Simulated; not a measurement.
One change: `C[C](=N)[AlH2]` becomes `CC(=N)[SeH]`.

PBE0-D4/def2-TZVP geometries, multiplicity 1. Each molecule was computed in one conformer, which needn't be the lowest.

Scalar relativity is left out up to krypton.

```json
{"property": "HOMO–LUMO gap (PBE/def2-TZVPP) / eV", "`C[C](=N)[AlH2]`": "2.52"}
{"property": "HOMO–LUMO gap (ωB97M-V/def2-TZVPP) / eV", "`C[C](=N)[AlH2]`": "8.64"}
{"property": "ideal-gas entropy at 298 K and 1 bar (rigid rotor, harmonic PBE0-D4/def2-TZVP) / J/(mol·K)", "`C[C](=N)[AlH2]`": "322"}
{"property": "HOMO–LUMO gap (PBE0/def2-TZVPP) / eV", "`C[C](=N)[AlH2]`": "4.66"}
{"property": "LUMO energy (ωB97M-V/def2-TZVPP) / eV", "`C[C](=N)[AlH2]`": "-0.35"}
{"property": "LUMO energy (B3LYP/def2-TZVPP) / eV", "`C[C](=N)[AlH2]`": "-2.27"}
```

Give the same properties after the change, and the shifts. (An estimate is asked.)

The program gave:
```tsv
property	`CC(=N)[SeH]`	shift
HOMO–LUMO gap (PBE/def2-TZVPP) / eV	4.65	2.13
HOMO–LUMO gap (ωB97M-V/def2-TZVPP) / eV	10.70	2.06
ideal-gas entropy at 298 K and 1 bar (rigid rotor, harmonic PBE0-D4/def2-TZVP) / J/(mol·K)	317	-5
HOMO–LUMO gap (PBE0/def2-TZVPP) / eV	6.68	2.02
LUMO energy (ωB97M-V/def2-TZVPP) / eV	1.51	1.86
LUMO energy (B3LYP/def2-TZVPP) / eV	-0.63	1.64
```

With PBE0 the HOMO falls by 0.33 eV and the LUMO rises by 1.71 eV, so the gap widens by about 2.04 eV. PBE moves the HOMO by -0.50 eV and ωB97M-V by -0.20 eV. The zero-point energy changes by -12.3 kJ/mol with -3 modes.

B3LYP here is the variant with VWN-RPA as its local correlation; programs differ in this.

Spin–orbit coupling is left out; it splits and shifts lone-pair levels of the heavy atoms by tenths of an eV.

Positive LUMOs are unbound, so they and the gaps depend on the basis.

Wall times of runs on species here (9 to 10 atoms): PBE0-D4/def2-TZVPP single point (2 runs), 2.2 to 3.5 s each; B97M-V/def2-TZVPP single point (2 runs), 7 to 12 s each; wB97M-V/def2-TZVPP single point (2 runs), 8 to 15 s each; PBE0-D4/def2-TZVP relaxation (2 runs), 16 to 59 s each; PBE0-D4/def2-TZVP vibrational analysis (2 runs), 84 s to 2.7 min each. They ran on 2 to 4 threads of Arm Neoverse V1 or Arm Neoverse V2. The hosts were shared, and the program was a development build.
